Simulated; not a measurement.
Geometry optimisation, RKS r2SCAN-D4/6-31G*.

Input:

```yaml
crystal:
  periodic: [false, false, false]
  atoms:
    - { symbol: O, position_ang: [-0.9613, 1.2305, 1.5216] }
    - { symbol: C, position_ang: [-0.4216, -0.0267, 1.3889] }
    - { symbol: Si, position_ang: [0.84, -0.2907, 0.0398] }
    - { symbol: C, position_ang: [0.185, -0.3153, -1.6314] }
    - { symbol: Cl, position_ang: [-0.8265, 1.1541, -1.9128] }
    - { symbol: H, position_ang: [-1.3945, 1.5317, 0.6448] }
    - { symbol: H, position_ang: [-1.2077, -0.7391, 1.2599] }
    - { symbol: H, position_ang: [-0.70042, 1.3886, 2.46343] }
    - { symbol: H, position_ang: [1.5543, -1.5786, 0.336] }
    - { symbol: H, position_ang: [1.9293, 0.7565, 0.1559] }
    - { symbol: H, position_ang: [-0.5843, -1.17, -1.7224] }
    - { symbol: H, position_ang: [0.8855, -0.3805, -2.399] }
basis:
  gaussian: { orbitals: "6-31G*" }
hamiltonian:
  xc: r2scan
  dispersion: d4
relax:
  f_tol: 0.02
  max_steps: 50
output:
  orbitals: {}
```

Run as:

```bash
$ dft run input.yaml --threads 2 --pin off --max-ram 3072MiB --backend cpu --events-out ev --progress --plain --runs-dir out
```

Q: Where does it end, and by what steps?

A: It converged. After 10 steps the energy has fallen by 1.827 eV; H8 moved furthest, 0.73 Å.

| step | energy less start (eV) | largest force component (eV/Å) | accepted |
| --- | --- | --- | --- |
| 0 | 0.0000 | 4.327 | yes |
| 1 | -0.9459 | 2.352 | yes |
| 2 | -1.4872 | 1.210 | yes |
| 3 | -1.7430 | 0.868 | yes |
| 4 | -1.8102 | 0.592 | yes |
| 5 | -1.8001 | 0.603 | no |
| 6 | -1.8251 | 0.238 | yes |
| 7 | -1.8174 | 0.331 | no |
| 8 | -1.8266 | 0.088 | yes |
| 9 | -1.8270 | 0.041 | yes |
| 10 | -1.8272 | 0.010 | yes |

```xyz
12
Properties=species:S:1:pos:R:3
O -1.147 1.145 1.451
C -0.346 -0.263 1.574
Si 0.813 -0.402 0.185
C 0.157 -0.261 -1.628
Cl -0.913 1.251 -1.676
H -1.256 1.409 0.502
H -1.179 -0.954 1.700
H -0.561 1.794 1.876
H 1.522 -1.713 0.281
H 1.797 0.729 0.221
H -0.503 -1.078 -1.937
H 0.912 -0.096 -2.405
```

Whether the end is a true minimum wasn't checked by a vibrational analysis.

Run time: 29 s on 2 threads of AMD EPYC 9R14 (Zen 4), with other jobs on the host, peak memory 0.19 GiB.
